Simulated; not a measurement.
Polarisabilities and homonuclear dispersion coefficients (atomic units). All-electron calculation, scalar-relativistic Kohn-Sham, LB94 model potential, spin-unpolarised, spherical densities, finite nucleus; Fermi nuclear charge, rms radius of each element as measured or else 0.836 A^(1/3) + 0.57 fm. Program: a radial shooting solver on a logarithmic mesh with Libxc functionals. Response by self-consistent Sternheimer equations with the Hartree and adiabatic LDA kernel, the relativistic mass of each level held fixed and spin-orbit coupling left out. "Uncoupled" leaves out the induced potential. Quadrupole and octupole values are given only where no p, d or f shell is open.

[
 {"species": "Pd", "configuration": "[Kr] 4d10", "alpha1 (bohr^3)": "20.94", "alpha1, uncoupled": "35.01", "alpha2 (bohr^5)": "275.9", "alpha3 (bohr^7)": "2060", "C6": "149.0", "C8": "5046", "recommended alpha1": "26.14 +/- 0.1"},
 {"species": "Ag+", "configuration": "[Kr] 4d10", "alpha1 (bohr^3)": "9.385", "alpha1, uncoupled": "14.93", "alpha2 (bohr^5)": "56.47", "alpha3 (bohr^7)": "318.2", "C6": "56.02", "C8": "1166", "recommended alpha1": "-"},
 {"species": "Cd2+", "configuration": "[Kr] 4d10", "alpha1 (bohr^3)": "5.358", "alpha1, uncoupled": "8.268", "alpha2 (bohr^5)": "20.49", "alpha3 (bohr^7)": "89.77", "C6": "27.42", "C8": "412.1", "recommended alpha1": "-"},
 {"species": "In3+", "configuration": "[Kr] 4d10", "alpha1 (bohr^3)": "3.467", "alpha1, uncoupled": "5.253", "alpha2 (bohr^5)": "9.573", "alpha3 (bohr^7)": "33.92", "C6": "15.44", "C8": "181.7", "recommended alpha1": "-"},
 {"species": "Sn4+", "configuration": "[Kr] 4d10", "alpha1 (bohr^3)": "2.425", "alpha1, uncoupled": "3.633", "alpha2 (bohr^5)": "5.181", "alpha3 (bohr^7)": "15.28", "C6": "9.501", "C8": "91.82", "recommended alpha1": "-"},
 {"species": "Sb5+", "configuration": "[Kr] 4d10", "alpha1 (bohr^3)": "1.789", "alpha1, uncoupled": "2.661", "alpha2 (bohr^5)": "3.088", "alpha3 (bohr^7)": "7.752", "C6": "6.225", "C8": "50.90", "recommended alpha1": "-"},
 {"species": "Te6+", "configuration": "[Kr] 4d10", "alpha1 (bohr^3)": "1.371", "alpha1, uncoupled": "2.030", "alpha2 (bohr^5)": "1.971", "alpha3 (bohr^7)": "4.283", "C6": "4.272", "C8": "30.19", "recommended alpha1": "-"},
 {"species": "I7+", "configuration": "[Kr] 4d10", "alpha1 (bohr^3)": "1.082", "alpha1, uncoupled": "1.597", "alpha2 (bohr^5)": "1.324", "alpha3 (bohr^7)": "2.523", "C6": "3.040", "C8": "18.85", "recommended alpha1": "-"},
 {"species": "Xe8+", "configuration": "[Kr] 4d10", "alpha1 (bohr^3)": "0.8743", "alpha1, uncoupled": "1.286", "alpha2 (bohr^5)": "0.9254", "alpha3 (bohr^7)": "1.564", "C6": "2.226", "C8": "12.26", "recommended alpha1": "-"}
]

Recommended values: Schwerdtfeger and Nagle, table of static dipole polarisabilities (2023 update), measured or computed.

Cost: 9 timed runs behind this took 0.98 to 1.1 s of wall time each (median 1 s), on one thread (processor not recorded).
